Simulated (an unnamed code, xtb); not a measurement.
# Ranking isomers of C5H7NSi

7 gas-phase structures of C5H7NSi, from a drawn sample of its isomers (lower ones may exist). Each was relaxed with GFN2-xTB; where two conformers were screened, the lower at r2SCAN-D4/def2-SVP is listed:

A. `N#C[C@@]12C[C@@H]1[C@@H]2[SiH3]`, a singlet
B. `CC1=C(C#N)[SiH2]C1`, a singlet
C. `N#C[SiH]1CC=CC1`, a singlet
D. `N#CC1=CC[SiH2]C1`, a singlet
E. `C=C1C[SiH2][C@@H]1C#N`, a singlet
F. `C=C1C[SiH](C#N)C1`, a singlet
G. `N#C[C@@H]1C/C1=C/[SiH3]`, a singlet

Which do you expect lowest at r2SCAN-D4/def2-SVP, and how would the others follow?

Calculated order at r2SCAN-D4/def2-SVP: C (0.0), D (5.8), B (19.1), F (21.3), E (30.2), G (47.1), A (53.0) kcal/mol.

Energies above the lowest of each column, in kcal/mol; the last columns are at B3LYP-D3(BJ)/def2-SVP geometries and were run for some of them only (a dash: not run or not comparable):

```csv
structure,GFN2-xTB,HF/STO-3G,r2SCAN-D4/def2-SVP,B3LYP-D3(BJ)/def2-SVP,CCSD(T)/def2-SVP + ΔMP2/def2-TZVPP
C,14.3,0.0,0.0,0.0,0.0
D,0.0,12.8,5.8,6.3,9.9
B,12.3,37.5,19.1,18.0,21.6
F,29.3,27.3,21.3,–,–
E,15.2,43.1,30.2,–,–
G,23.7,71.5,47.1,–,–
A,29.9,80.0,53.0,–,–
```

CCSD(T)/def2-SVP + ΔMP2/def2-TZVPP puts C lowest of those it was run on; GFN2-xTB picks D. Flexible structures stand in one conformer each, not always the lowest. Frequencies (GFN2-xTB) were run for B, C, D alone. The ΔMP2 step shifts differences by up to 3.6 kcal/mol, which makes them less sure. ΔMP2 is the change of the MP2 energy from the smaller to the larger basis.

Over these structures GFN2-xTB departs from r2SCAN-D4/def2-SVP by 11.2 kcal/mol on average once a common shift is removed. The r2SCAN-D4/def2-SVP energy: about 1.8 s on a shared host (unnamed code).

Hardware used for the timed runs behind this: 4 threads of Arm Neoverse V2. The machines were shared, and the unnamed code was a development build.
